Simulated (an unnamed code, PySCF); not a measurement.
Ga(H)(F)2(AsH3) (AsF2GaH4), SMILES [AsH3].[F][GaH][F] (of its parts, which are bonded in the computed structure), neutral, multiplicity 1. Atoms are numbered in the order given.

```xyz
8

Ga    -1.1119     0.3348     0.0000
H     -1.4777     1.8432     0.0000
F     -1.2530    -0.6532     1.4627
F     -1.2530    -0.6532    -1.4627
As     1.5651     0.0042     0.0000
H      2.4667     0.4308    -1.1405
H      1.9182    -1.4656     0.0000
H      2.4667     0.4308     1.1405
```
Charge 0, spin multiplicity 1.

Coordinates come from a B3LYP-D3(BJ)/def2-SVP optimisation. The structure was generated by enumeration; whether it is a known compound was not checked.

Vertical ionisation energy (IE) and electron affinity (EA) in eV. Rows of orbital energies are one-electron estimates. Where ΔSCF, EOM or ADC give a negative EA the extra electron is unbound and the value depends on the basis.

```
level                                                                  IE     EA
------------------------------------------------------------------  -----  -----
−ε(HOMO), −ε(LUMO), B3LYP/def2-TZVP (PySCF)                          8.63   0.81
−ε(HOMO), −ε(LUMO), PBE/def2-TZVP (PySCF)                            7.45   1.40
ΔSCF, PBE/def2-SVPD (unnamed code), final states of multiplicity 2 and 2  10.42  -0.56
```

Q: What vertical singlet–triplet gap does ΔSCF give with CAM-B3LYP/def2-SVPD (unnamed code) and with PBE/def2-SVPD (unnamed code)? (An estimate is asked for; the answer gives what the named calculation found.)

A: 6.48 and 5.84 eV (triplet above singlet where positive).
